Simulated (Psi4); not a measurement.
H4BeGeS, singlet, at a GFN2-xTB geometry (such geometries of metal compounds can be far from the true shape).

Psi4 was given this input:
```
memory 2 GB

molecule {
0 1
Be    0.32098543    0.42545624   -0.59270207
S     0.87002856    1.48251087   -2.06806358
H     2.18445315    1.52438941   -2.00534123
Ge   -0.47594880   -0.73628429    1.02334985
H    -0.52989555   -2.22619318    0.87498480
H     0.24431692   -0.66480554    2.33615169
H    -1.87291167   -0.49429218    1.50683517
}

set {
  basis cc-pvdz
}

energy('b3lyp')
print_variables()
```

Task: What does this run give for the nuclear repulsion energy, number of basis functions, total energy, dipole moment?

Result: 
The nuclear repulsion energy is 169.5509 Eh and the number of basis functions is 79. The total energy is -2492.306928 Ha and the dipole moment comes out as 1.48 D.

Task: Roughly what does it cost on one core?

Result: very roughly 12 core-seconds.
